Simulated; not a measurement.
input.yaml

```yaml
crystal:
  periodic: [false, false, false]
  atoms:
    - { symbol: C, position_ang: [-0.393869, 1.319477, -0.289925] }
    - { symbol: C, position_ang: [0.437838, 0.555447, 0.465873] }
    - { symbol: Al, position_ang: [0.291315, -1.340683, 0.160274] }
    - { symbol: Cl, position_ang: [-1.09493, -2.13964, -1.378297] }
    - { symbol: H, position_ang: [-1.44955, 1.540333, -0.02191] }
    - { symbol: H, position_ang: [-0.120045, 1.712046, -1.293259] }
    - { symbol: H, position_ang: [1.163597, 0.568681, 1.276469] }
    - { symbol: H, position_ang: [1.257744, -2.272863, 1.025077] }
basis:
  gaussian: { orbitals: "6-31G" }
hamiltonian:
  xc: pbe
phonons: {}
```

Launched with:

```bash
$ dft run input.yaml --threads 1 --pin off --max-ram 2048MiB --backend cpu --events-out ev --progress --plain --runs-dir out
```

Hardware: 1 thread of Arm Neoverse V2, on a shared host.

Roughly how long does this run take, and how much memory?

66 s, with a peak of 0.22 GiB, for 0 ionic steps.
